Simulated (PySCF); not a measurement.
GeO2, SMILES [O]=[Ge]=[O]. Heavy atoms are numbered as in [Ge:1](=[O:2])=[O:3].

Geometry: TPSSh-D3(BJ)/def2-TZVP.

Method: PySCF with B3LYP/def2-TZVPD.

Atomic charges (e), one atom of each kind:

```tsv
atom	meta-Löwdin	IAO
Ge1	1.33	1.38
O2	-0.66	-0.69
```
